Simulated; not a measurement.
Reactions of C3H7BO (`BCC(C)=O`).

Gas-phase electronic energies from the program, PBE0-D4/def2-TZVP geometries. CBS: MP2 limit from def2 TZ/QZ plus the TZ coupled-cluster correction, frozen cores. This one scheme is used for every species. Functionals use def2-TZVPP. Triplets are unrestricted, without spin–orbit coupling. For Ge outer-core shells are correlated without core-valence functions, which leaves a few kJ/mol of doubt a bond. Scalar relativity is left out up to krypton. Each species was taken in one conformer, which may not be the lowest. Close contacts that the SMILES don't draw, and that count in the energies: O···B 1.75 Å in `BC(C)=O`.

```tsv
reaction	r2SCAN-D4 (kJ/mol)
`BCC(C)=O` + `O=Cc1ccccc1` → `CC(=O)CC(=O)c1ccccc1` + BH₃	33
`BCC(C)=O` → `BC(C)=O` + `[CH2]` (triplet)	439
`BCC(C)=O` → `B/C=C/CO`	75
`BCC(C)=O` + `OCO` → `BOCO` + `CC(C)=O`	-133
`BCC(C)=O` + `BN` → `BNC(C)=O` + `BC`	-19
`BCC(C)=O` + `C[Si](O)(O)O` → `BO[Si](C)(O)O` + `CC(C)=O`	-129
`BCC(C)=O` + H₂ → `CC(C)=O` + BH₃	0
`BCC(C)=O` → `BCC=O` + `[CH2]` (triplet)	443
`BCC(C)=O` + `[OH][Al]([F])[SH]` → `BC[O][Al]([F])[SH]` + `CC=O`	92
`BCC(C)=O` + `B[CH2][GeH3]` → `B[CH2][GeH2][CH3]` + `BCC=O`	-3
```

Task: Give the CCSD(T)/CBS values in the same order. (Estimate.)

Result: The calculation gave: 29, 468, 63, -133, -13, -130, -8, 464, 95, -5 kJ/mol.

Largest T1 diagnostic: 0.017, for `BC(C)=O`.

Wall-clock times of runs on species here (2 to 22 atoms): PBE0-D4/def2-TZVPP single point (22 runs), 0.05 to 17 s each on 2 to 4 threads, plus one NVIDIA H100 GPU for 3 of the runs; PBE0-D4/def2-TZVP vibrational analysis (15 runs), 0.15 s to 2.3 min each on 2 to 4 threads. They ran on various AMD EPYC, Arm Neoverse and Intel Xeon processors (where recorded). Some hosts and some GPUs were shared with other jobs. The program was a development build.
